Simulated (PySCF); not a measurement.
## Ionisation energy of Po⁺ by level of theory

Po⁺ [Xe] 4f14 5d10 6s2 6p3 (4S) → Po²⁺ [Xe] 4f14 5d10 6s2 6p2 (3P), as a difference of total energies. All numbers are calculated (PySCF 2.14, a scalar-relativistic core potential, in aug-cc-pVQZ-PP with ECP60MDF (7s7p5d3f2g, 92 functions)). Correlated levels: valence: 5s2 5p6 5d10 frozen. The calculations carry no spin-orbit coupling.

```tsv
method	ionisation energy (eV)
UHF	17.468
MP2 (valence)	17.861
SCS-MP2 (valence)	17.747
CCSD (valence)	17.864
CCSD(T) (valence)	17.888
```

Question: How much does correlation contribute at CCSD(T) (valence)?

Answer: 17.888 − (17.468) = 0.420 eV, measured against UHF.

Spin-orbit coupling is strong in these open shells (close to jj coupling). The scalar numbers leave it out and a first-order estimate fails, so it can dominate the gap to the real levels.

Errors of the correlated levels include the incompleteness of this basis and the frozen core.

For comparison: 19.3 ± 1.7 eV (semi-empirical (NIST evaluation); NIST Atomic Spectra Database, ionization energies).
